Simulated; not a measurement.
Relaxation of LaCl3 in an excited triplet state (intended: bonds La1–Cl2, La1–Cl3, La1–Cl4; every atom displaced at random, sigma 0.30 A). Method: PBE0/def2-TZVP with def2 ECPs, unrestricted.

Input:
```yaml
crystal:
  periodic: [false, false, false]
  atoms:
    - { symbol: La, position_ang: [0.1991, -0.1141, -0.195] }
    - { symbol: Cl, position_ang: [-2.2867, -1.191, 0.3929] }
    - { symbol: Cl, position_ang: [-0.0989, 2.2397, -1.1116] }
    - { symbol: Cl, position_ang: [2.1866, -0.9345, 0.9137] }
basis:
  gaussian: { orbitals: def2-TZVP }
hamiltonian:
  xc: pbe0
magnetization:
  spin_polarized: true
  initial_magnetization: 2
relax:
  f_tol: 0.004
  max_steps: 150
  escape_saddle: false
```

Output:

```
[...]
integrals: 0.09 GiB planned
1158 factors; their error is unknown
mean field: 0.99 GiB planned
mean field evaluation 1: about -38416.0208 eV, gradient 1.8e1 eV
mean field evaluation 2: about -38410.1881 eV, gradient 3.5e1 eV
mean field evaluation 4: about -38417.7797 eV, gradient 7.4e0 eV
mean field evaluation 8: about -38418.1786 eV, gradient 4.3e-1 eV
mean field evaluation 16: about -38418.3058 eV, gradient 2.1e-2 eV
mean field evaluation 32: about -38418.3060 eV, gradient 9.7e-4 eV
mean field evaluation 64: about -38418.2466 eV, gradient 2.7e0 eV
mean field -38418.30602244 eV, -1411.8467054617 hartree, gradient 3.8e-7 eV, S^2 2.005995; 8 other end points of the search recorded, 0 dependent functions left out
the calculation of the forces begins
reference -38418.30608074 eV, -1411.8467076039 hartree; 32, 30 occupied and 119, 121 virtual orbitals, 1158 factors
relax step   1: F+E_penalty+E_count = -38418.30602244 eV  Δ(F+E_penalty+E_count) = +0.000e0 eV  max|allowed force component| = 2.260e0 eV/Å  Δτ_max = 0.0000 Å  (307 SCF iters, accepted)
these checks for a lower state are left out or cut short: starts, cluster_reference, orbital_swaps, neighbouring_geometries, increment
integrals: 0.08 GiB planned
1158 factors; their error is unknown
mean field: 0.98 GiB planned
mean field evaluation 96: about -38418.6372 eV, gradient 9.5e-2 eV
mean field -38418.63745813 eV, -1411.8588854985 hartree, gradient 5.1e-8 eV, S^2 2.006371; 0 other end points of the search recorded, 0 dependent functions left out
the calculation of the forces begins
reference -38418.63751203 eV, -1411.8588874794 hartree; 32, 30 occupied and 119, 121 virtual orbitals, 1158 factors
relax step   2: F+E_penalty+E_count = -38418.63745813 eV  Δ(F+E_penalty+E_count) = -3.314e-1 eV  max|allowed force component| = 1.523e-1 eV/Å  Δτ_max = 0.1949 Å  (206 SCF iters, accepted)
these checks for a lower state are left out or cut short: starts, cluster_reference, orbital_swaps, neighbouring_geometries, increment
integrals: 0.08 GiB planned
1158 factors; their error is unknown
mean field: 0.98 GiB planned
mean field -38418.66365025 eV, -1411.8598480410 hartree, gradient 3.8e-6 eV, S^2 2.006382; 0 other end points of the search recorded, 0 dependent functions left out
the calculation of the forces begins
reference -38418.66370519 eV, -1411.8598500601 hartree; 32, 30 occupied and 119, 121 virtual orbitals, 1158 factors
relax step   3: F+E_penalty+E_count = -38418.66365025 eV  Δ(F+E_penalty+E_count) = -2.619e-2 eV  max|allowed force component| = 6.076e-2 eV/Å  Δτ_max = 0.2000 Å  (107 SCF iters, accepted)
these checks for a lower state are left out or cut short: starts, cluster_reference, orbital_swaps, neighbouring_geometries, increment
integrals: 0.08 GiB planned
1158 factors; their error is unknown
mean field: 0.99 GiB planned
mean field evaluation 128: about -38418.5218 eV, gradient 2.5e-1 eV
mean field -38418.65482109 eV, -1411.8595235756 hartree, gradient 4.1e-6 eV, S^2 2.006535; 0 other end points of the search recorded, 0 dependent functions left out
the calculation of the forces begins
reference -38418.65487719 eV, -1411.8595256372 hartree; 32, 30 occupied and 119, 121 virtual orbitals, 1158 factors
relax step   4: F+E_penalty+E_count = -38418.65482109 eV  Δ(F+E_penalty+E_count) = +8.829e-3 eV  max|allowed force component| = 2.939e-1 eV/Å  Δτ_max = 0.1280 Å  (118 SCF iters, rejected (line search))
these checks for a lower state are left out or cut short: starts, cluster_reference, orbital_swaps, neighbouring_geometries, increment
integrals: 0.08 GiB planned
1158 factors; their error is unknown
mean field: 0.98 GiB planned
mean field -38418.66810184 eV, -1411.8600116342 hartree, gradient 4.9e-6 eV, S^2 2.006414; 0 other end points of the search recorded, 0 dependent functions left out
the calculation of the forces begins
reference -38418.66815701 eV, -1411.8600136616 hartree; 32, 30 occupied and 119, 121 virtual orbitals, 1158 factors
relax step   5: F+E_penalty+E_count = -38418.66810184 eV  Δ(F+E_penalty+E_count) = -4.452e-3 eV  max|allowed force component| = 2.677e-2 eV/Å  Δτ_max = 0.0609 Å  (94 SCF iters, accepted)
these checks for a lower state are left out or cut short: starts, cluster_reference, orbital_swaps, neighbouring_geometries, increment
integrals: 0.08 GiB planned
1158 factors; their error is unknown
mean field: 0.98 GiB planned
mean field evaluation 160: about -38418.6687 eV, gradient 1.4e-3 eV
mean field -38418.66873741 eV, -1411.8600349908 hartree, gradient 2.0e-7 eV, S^2 2.006411; 0 other end points of the search recorded, 0 dependent functions left out
the calculation of the forces begins
reference -38418.66879261 eV, -1411.8600370194 hartree; 32, 30 occupied and 119, 121 virtual orbitals, 1158 factors
relax step   6: F+E_penalty+E_count = -38418.66873741 eV  Δ(F+E_penalty+E_count) = -6.356e-4 eV  max|allowed force component| = 2.249e-2 eV/Å  Δτ_max = 0.0278 Å  (168 SCF iters, accepted)
these checks for a lower state are left out or cut short: starts, cluster_reference, orbital_swaps, neighbouring_geometries, increment
integrals: 0.08 GiB planned
1158 factors; their error is unknown
mean field: 0.98 GiB planned
mean field -38418.66880967 eV, -1411.8600376464 hartree, gradient 2.3e-6 eV, S^2 2.006398; 0 other end points of the search recorded, 0 dependent functions left out
the calculation of the forces begins
reference -38418.66886486 eV, -1411.8600396746 hartree; 32, 30 occupied and 119, 121 virtual orbitals, 1158 factors
relax step   7: F+E_penalty+E_count = -38418.66880967 eV  Δ(F+E_penalty+E_count) = -7.226e-5 eV  max|allowed force component| = 5.921e-3 eV/Å  Δτ_max = 0.0036 Å  (102 SCF iters, accepted)
these checks for a lower state are left out or cut short: starts, cluster_reference, orbital_swaps, neighbouring_geometries, increment
integrals: 0.08 GiB planned
1158 factors; their error is unknown
mean field: 0.98 GiB planned
mean field evaluation 192: about -38418.6688 eV, gradient 9.0e-5 eV
mean field -38418.66884642 eV, -1411.8600389967 hartree, gradient 4.9e-6 eV, S^2 2.006397; 0 other end points of the search recorded, 0 dependent functions left out
the calculation of the forces begins
reference -38418.66890164 eV, -1411.8600410261 hartree; 32, 30 occupied and 119, 121 virtual orbitals, 1158 factors
relax step   8: F+E_penalty+E_count = -38418.66884642 eV  Δ(F+E_penalty+E_count) = -3.675e-5 eV  max|allowed force component| = 1.719e-3 eV/Å  Δτ_max = 0.0090 Å  (111 SCF iters, accepted)
integrals: 0.08 GiB planned
1158 factors; their error is unknown
mean field: 0.98 GiB planned
mean field evaluation 224: about -38418.6688 eV, gradient 1.1e-3 eV
mean field evaluation 256: about -38418.5741 eV, gradient 3.0e0 eV
mean field evaluation 288: about -38418.6095 eV, gradient 3.8e-1 eV
mean field evaluation 320: about -38418.6115 eV, gradient 1.8e-9 eV
mean field -38418.66884642 eV, -1411.8600389967 hartree, gradient 4.9e-6 eV, S^2 2.006397; 11 other end points of the search recorded, 0 dependent functions left out
the calculation of the forces begins
reference -38418.66890164 eV, -1411.8600410261 hartree; 32, 30 occupied and 119, 121 virtual orbitals, 1158 factors
Total energy: -38418.66890164 eV, -1411.8600410261 hartree
Atom 0 at     0.080556     0.046979    -0.012473 Å, force    -0.000488    -0.000741    -0.000299 eV/Å
Atom 1 at    -2.259098    -1.309524     0.373717 Å, force    -0.000636    -0.000478     0.000353 eV/Å
Atom 2 at    -0.102689     2.370467    -1.287018 Å, force     0.000040     0.001719    -0.000698 eV/Å
Atom 3 at     2.281330    -1.107822     0.925775 Å, force     0.001083    -0.000500     0.000644 eV/Å
Dipole moment:    -0.035825    -0.020898     0.006369 e Å
```

Vibrations at the relaxed geometry, end of the output:

```
these checks for a lower state are left out or cut short: stability, starts, cluster_reference, orbital_swaps, neighbouring_geometries, increment
integrals: 0.08 GiB planned
1158 factors; their error is unknown
mean field: 0.98 GiB planned
mean field -38418.66884267 eV, -1411.8600388590 hartree, gradient 3.4e-6 eV, S^2 2.006396; 0 other end points of the search recorded, 0 dependent functions left out
the calculation of the forces begins
reference -38418.66889784 eV, -1411.8600408864 hartree; 32, 30 occupied and 119, 121 virtual orbitals, 1158 factors
Total energy: -38418.66890140 eV, -1411.8600410174 hartree
Atom 0 at     0.080556     0.046979    -0.012473 Å, force    -0.000453    -0.000741    -0.000300 eV/Å
Atom 1 at    -2.259098    -1.309524     0.373717 Å, force    -0.000662    -0.000492     0.000358 eV/Å
Atom 2 at    -0.102689     2.370467    -1.287018 Å, force     0.000040     0.001726    -0.000699 eV/Å
Atom 3 at     2.281330    -1.107822     0.925775 Å, force     0.001075    -0.000493     0.000641 eV/Å
Dipole moment:    -0.035826    -0.020899     0.006369 e Å
Vibrations: 46.15 46.20 50.36 152.51 184.26 235.19 cm⁻¹, zero-point energy 0.044303 eV
```

Outcome: the intended bonds are there; minimum. Spin–orbit coupling is left out, which matters for heavy atoms. The multiplicity was held at 3; other spin states were not computed. The ground state of LaCl3 is a closed-shell singlet (La³⁺ with three Cl⁻), so this geometry and these frequencies belong to an excited triplet, not to the ground-state molecule. Another start of this set ends 12.6 kcal/mol lower at this level (same bonds; that end against this one: Cl–La 2.61/2.79/2.80 against 2.66/2.73 Å; sorted bond angles differing by up to 60°, perhaps another electronic state; Cs). <S²> = 2.01. Bonds are judged by distance (1.2 times the sum of covalent radii, 1.32 for bridging hydrogen, 1.5 where pieces are held stiffly; atoms across a flat four-ring of two O, N, S or halogen bridges, and doubly bridged s-block atoms, are not joined).
